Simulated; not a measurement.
Species: (HSiO1.5)4 cage, tetrahedron (charge 0, multiplicity 1).

### Question
Give a relaxed geometry from the program with PBE-D3(BJ)/def2-SVP.

### Answer
the end point of this relaxation.
Z-matrix (Å, degrees):
```
Si
O 1 1.6897
O 1 1.6897 2 106.27
Si 3 1.6897 1 115.55 2 56.45
O 4 1.6897 3 106.27 1 -56.45
Si 5 1.6897 4 115.55 3 56.45
O 6 1.6897 5 106.27 4 56.45
O 4 1.6897 5 106.27 6 -56.45
Si 8 1.6897 4 115.55 5 56.45
O 9 1.6897 8 106.27 4 56.45
H 6 1.4779 7 112.51 9 180.00
H 4 1.4779 5 112.51 6 180.00
H 9 1.4779 10 112.51 1 180.00
H 1 1.4779 2 112.51 6 180.00
```
